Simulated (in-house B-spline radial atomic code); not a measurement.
## Binding energies in the lawrencium ion Lr¹²⁺

NIST's tabulated ground configuration is [Rn] 5f5; each binding energy is the energy of the ion with one electron taken from that subshell, relaxed, less that of the parent. Computed with a radial B-spline atomic code at the basis-set limit: Dirac-Hartree-Fock, average of configuration, Fermi nucleus of rms radius 5.94651 fm. Energies include first-order Breit, QED and recoil terms.

```tsv
subshell	X-ray name	binding energy (eV)	-ε (eV)	relaxation (eV)
1s	K	153214	154430.0	111.6
2s	L1	30353.8	30582.3	64.2
2p1/2	L2	29363.5	29602.5	71.1
2p3/2	L3	22620	22767.7	62.1
3s	M1	8200.9	8271.4	34.6
3p1/2	M2	7747.5	7819.9	36.6
3p3/2	M3	6136.3	6185.7	31.8
3d3/2	M4	5443.9	5492.7	35.9
3d5/2	M5	5145.2	5188.6	34.4
4s	N1	2448.2	2472.3	14.7
4p1/2	N2	2235.7	2259.8	15.1
4p3/2	N3	1788	1804.5	12.7
4d3/2	N4	1456.9	1472.3	13.2
4d5/2	N5	1378.8	1392.5	12.5
5s	O1	773.6	780.8	4.8
5p1/2	O2	681.2	688.0	4.6
5p3/2	O3	560	564.4	3.6
5d3/2	O4	420	423.5	3.2
5d5/2	O5	401.1	404.2	3.0
6s	P1	287.6	289.0	0.8
6p1/2	P2	250.1	251.4	0.7
5f	-	242.6	244.5	2.1
6p3/2	P3	217.6	218.2	0.5
```

Relaxation = -ε minus the binding energy without Breit, QED and recoil terms.

Emission lines follow as differences of binding energies, with λ = 12398.42 eV·Å / E:

| line | holes | energy (eV) | wavelength (Å) |
| --- | --- | --- | --- |
| K-L3 | 1s → 2p3/2 | 130593.6 | 0.094939 |
| K-L2 | 1s → 2p1/2 | 123850.1 | 0.10011 |
| K-M3 | 1s → 3p3/2 | 147077.3 | 0.084299 |
| L3-M5 | 2p3/2 → 3d5/2 | 17474.8 | 0.7095 |
| L2-M4 | 2p1/2 → 3d3/2 | 23919.6 | 0.51834 |
| L1-M3 | 2s → 3p3/2 | 24217.5 | 0.51196 |
| L3-M1 | 2p3/2 → 3s | 14419.1 | 0.85986 |
| L2-N4 | 2p1/2 → 4d3/2 | 27906.6 | 0.44428 |

Task: What screening constant σ does Moseley's law, E = (3/4)·13.6057 eV·(Z - σ)², need for K-L3?

Result: σ = -10.13.

Moseley's non-relativistic formula needs a falling, then negative, screening constant for heavy elements, because relativity binds the 1s electron more strongly than the formula allows.

Task: What does it cost to remove two 6s electrons?

Result: 596.98 eV, which is 21.84 eV more than the two single binding energies together.

Task: What does it cost to remove both a 2s and a 5d5/2 electron?

Result: 30791 eV, which is 36.23 eV more than the two single binding energies together.

Task: What does it cost to remove both a 3d5/2 and a 4d3/2 electron?

Result: 6669.9 eV, which is 67.88 eV more than the two single binding energies together.

Timing: 31 timed runs behind this took 0.84 to 1.4 s of wall time each (median 0.89 s), on one thread (processor not recorded).
